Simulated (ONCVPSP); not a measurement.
Scattering properties, ONCV potential for Md

ONCVPSP 4.0.1 input, shortened (lines: element, Z, core and valence counts, functional; n l f; lmax; l rc ep ncon nbas qcut; lloc lpopt rc5 dvloc0; l nproj debl; icmod fcfact rcfact), PBE, scalar-relativistic:

```
  Md 101.00   13    4        4      upf
    1    0    2.00
    2    0    2.00
    2    1    6.00
    3    0    2.00
    3    1    6.00
    3    2   10.00
    4    0    2.00
    4    1    6.00
    4    2   10.00
    4    3   14.00
    5    0    2.00
    5    1    6.00
    5    2   10.00
    5    3   13.00
    6    0    2.00
    6    1    6.00
    7    0    2.00
    3
    0    1.85    0.00    4    8    5.90
    1    2.00    0.00    5    8    7.60
    2    1.50    0.19    3    7    6.40
    3    0.90    0.00    4    7   12.10
    4    5    0.75    3.00
    0    3    3.40
    1    3    2.00
    2    2    3.50
    3    2    0.90
    0    0.00    0.00
```

The phase is arctan(r·R′/R) of the radial function R(r), unwrapped; energies in Ha, scanned from -4 to 5 Ha. A pole is an energy at which the radial function vanishes at the test radius. The pseudo phase is shifted by a multiple of π to meet the all-electron one at the reference energy, and phase errors are pseudo minus all-electron; the curves can meet again beyond the range given. Levels narrower than the energy grid can be missing from the lists of poles.

| channel | radius (bohr) | reference energy (Ha) | poles, all-electron | poles, pseudo | unbroken range about the reference energy with phases within 0.05 rad | phase error 1 Ha above the reference energy (rad) |
| --- | --- | --- | --- | --- | --- | --- |
| s | 1.87 | -0.15 | -1.80 | -1.80 | the whole range | +0.000 |
| p | 2.02 | -0.93 | -0.15 | -0.15 | the whole range | -0.000 |
| d | 1.52 | 0.19 | none | -1.30 | above -1.1 | -0.000 |
| f | 0.91 | -0.20 | none | none | the whole range | +0.000 |

Note: ghosts flagged at negative energy: s at -609.7 eV, p at -341.9 eV, d at -34.4 eV, f at -4370.3 eV; GHOST(+) flagged for s at 287.0 eV. A true bound ghost makes a file unfit for plane-wave use.

Phases in the d channel:

| E (Ha) | all-electron | pseudo |
| --- | --- | --- |
| -3.98 | 1.324 | 4.408 |
| -3.74 | 1.303 | 4.396 |
| -3.50 | 1.283 | 4.382 |
| -3.26 | 1.263 | 4.366 |
| -3.02 | 1.242 | 4.348 |
| -2.78 | 1.219 | 4.327 |
| -2.54 | 1.194 | 4.303 |
| -2.30 | 1.166 | 4.275 |
| -2.06 | 1.134 | 4.241 |
| -1.82 | 1.096 | 4.198 |
| -1.58 | 1.051 | 4.136 |
| -1.34 | 0.997 | 3.696 |
| -1.10 | 0.930 | 0.965 |
| -0.86 | 0.846 | 0.856 |
| -0.62 | 0.739 | 0.742 |
| -0.38 | 0.599 | 0.600 |
| -0.14 | 0.420 | 0.419 |
| 0.10 | 0.196 | 0.195 |
| 0.34 | -0.062 | -0.063 |
| 0.58 | -0.326 | -0.326 |
| 0.82 | -0.562 | -0.562 |
| 1.06 | -0.755 | -0.755 |
| 1.30 | -0.905 | -0.905 |
| 1.54 | -1.022 | -1.022 |
| 1.78 | -1.112 | -1.112 |
| 2.02 | -1.183 | -1.183 |
| 2.26 | -1.241 | -1.241 |
| 2.50 | -1.288 | -1.288 |
| 2.74 | -1.327 | -1.327 |
| 2.98 | -1.361 | -1.361 |
| 3.22 | -1.389 | -1.389 |
| 3.46 | -1.414 | -1.414 |
| 3.70 | -1.436 | -1.436 |
| 3.94 | -1.456 | -1.456 |
| 4.18 | -1.474 | -1.474 |
| 4.42 | -1.490 | -1.490 |
| 4.66 | -1.505 | -1.506 |
| 4.90 | -1.519 | -1.520 |

The ONCVPSP run behind this took 7.7 s of wall time on one thread (processor not recorded).
